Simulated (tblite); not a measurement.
Parent: `[CH2:1]=[CH:2][CH2:3][C:4](=[C:5]=[O:6])[SiH2:7][CH3:8]` with C1–C2–C3–C4 119°, C2–C3–C4–C5 103°, C3–C4–Si7–C8 80°, C6H10OSi.

The geometries are computed with GFN2-xTB (gas phase). One conformer each, not checked by frequencies here.

```csv
coordinate of the parent,value
C1=C2,1.320 Å
C2–C3,1.497 Å
C3–C4,1.514 Å
C4=C5,1.288 Å
C5=O6,1.168 Å
C4–Si7,1.894 Å
Si7–C8,1.899 Å
C1–C2–C3,124.3°
C2–C3–C4,110.8°
C3–C4–C5,124.5°
C3–C4–Si7,118.8°
C5–C4–Si7,116.6°
C4–C5–O6,175.0°
C4–Si7–C8,110.2°
```

Task: How does the shared frame change in `[CH2:1]=[CH:2][CH2:3][C:4]([SiH3:5])=[C:6]=[O:7]` with C1–C2–C3–C4 119°, C2–C3–C4–Si5 -69°, C5H8OSi? Atoms pair as C1 = C1, C2 = C2, C3 = C3, C4 = C4, C5 = C6, O6 = O7, Si7 = Si5 (parent first).

Result: 
```json
{"parent": "C1=C2", "relative": "C1=C2", "value in the relative": "1.320 Å", "change": "0.000"}
{"parent": "C2–C3", "relative": "C2–C3", "value in the relative": "1.497 Å", "change": "0.000"}
{"parent": "C3–C4", "relative": "C3–C4", "value in the relative": "1.513 Å", "change": "-0.001"}
{"parent": "C4=C5", "relative": "C4=C6", "value in the relative": "1.289 Å", "change": "+0.001"}
{"parent": "C5=O6", "relative": "C6=O7", "value in the relative": "1.168 Å", "change": "0.000"}
{"parent": "C4–Si7", "relative": "C4–Si5", "value in the relative": "1.887 Å", "change": "-0.007"}
{"parent": "C1–C2–C3", "relative": "C1–C2–C3", "value in the relative": "124.2°", "change": "-0.1"}
{"parent": "C2–C3–C4", "relative": "C2–C3–C4", "value in the relative": "110.5°", "change": "-0.3"}
{"parent": "C3–C4–C5", "relative": "C3–C4–C6", "value in the relative": "124.6°", "change": "+0.1"}
{"parent": "C3–C4–Si7", "relative": "C3–C4–Si5", "value in the relative": "118.0°", "change": "-0.8"}
{"parent": "C5–C4–Si7", "relative": "C6–C4–Si5", "value in the relative": "117.1°", "change": "+0.5"}
{"parent": "C4–C5–O6", "relative": "C4–C6–O7", "value in the relative": "175.3°", "change": "+0.3"}
```

Of the parent's bonds, C4–Si7 changes most (-0.007 Å). Point group C1 → C1.

Task: How does the shared frame change in `[CH2:1]=[CH:2][CH2:3][C:4](=[C:5]=[O:6])[SiH2:7][SiH3:8]` with C1–C2–C3–C4 -116°, C2–C3–C4–C5 -98°, C3–C4–Si7–Si8 -68°, C5H10OSi2? Atoms pair as C1 = C1, C2 = C2, C3 = C3, C4 = C4, C5 = C5, O6 = O6, Si7 = Si7 (parent first).

Result: 
```
   parent   relative  value in the relative  change
    C1=C2      C1=C2                1.320 Å   0.000
    C2–C3      C2–C3                1.497 Å   0.000
    C3–C4      C3–C4                1.511 Å  -0.003
    C4=C5      C4=C5                1.288 Å   0.000
    C5=O6      C5=O6                1.169 Å  +0.001
   C4–Si7     C4–Si7                1.895 Å  +0.001
 C1–C2–C3   C1–C2–C3                 124.2°    -0.1
 C2–C3–C4   C2–C3–C4                 110.4°    -0.4
 C3–C4–C5   C3–C4–C5                 125.2°    +0.7
C3–C4–Si7  C3–C4–Si7                 118.1°    -0.7
C5–C4–Si7  C5–C4–Si7                 116.5°    -0.1
 C4–C5–O6   C4–C5–O6                 174.5°    -0.5
```

No shared bond changes by more than 0.004 Å. Bonds of the relative outside the shared frame: Si7–Si8 2.316 Å. Point group C1 → C1.

Cost: 3 timed runs behind this (GFN2-xTB geometry optimisation; inputs of 15 to 18 atoms) took 1.2 to 3 s of wall time each, on one thread of Arm Neoverse N1. The hosts were shared with other jobs, which can slow a run.
